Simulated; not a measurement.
Input (CAM-B3LYP/def2-TZVPD):

Input:
```yaml
crystal:
  periodic: [false, false, false]
  atoms:
    - {symbol: Ge, position_ang: [-0.01667653, -0.02374786, -0.02936325]}
    - {symbol: H, position_ang: [0.55173632, -0.94519677, 1.07018852]}
    - {symbol: H, position_ang: [-1.12441123, 0.88709926, 0.54024778]}
    - {symbol: H, position_ang: [1.10632396, 0.81802910, -0.67081224]}
basis:
  gaussian:
    orbitals: def2-TZVPD
hamiltonian:
  xc: {name: CAM-B3LYP}
total_charge: -1
```

Output:

```
WARN dft: RAYON_NUM_THREADS=1 ignored (pool sized by the plan → 1); use --threads N
Functional definition: CAM-B3LYP
integrals: 0.02 GiB planned
567 factors; their error is unknown
integrals: 0.05 GiB planned
219 factors; integrals over basis functions are off by at most 8.8e-6 eV
mean field: 0.23 GiB planned
mean field evaluation 1: about -56568.9364 eV, gradient 2.5e1 eV
mean field evaluation 2: about -56568.9664 eV, gradient 2.8e1 eV
mean field evaluation 4: about -56569.4781 eV, gradient 2.4e-1 eV
mean field evaluation 8: about -56569.6523 eV, gradient 5.6e-3 eV
mean field -56569.65231140 eV, -2078.8963781564 hartree, gradient 1.3e-5 eV, S^2 0.000000; 0 other end points of the search recorded, 0 dependent functions left out
reference -56569.65241419 eV, -2078.8963819341 hartree; 18, 18 occupied and 63, 63 virtual orbitals, 567 factors
Total energy: -56569.65241419 eV, -2078.8963819341 hartree
```
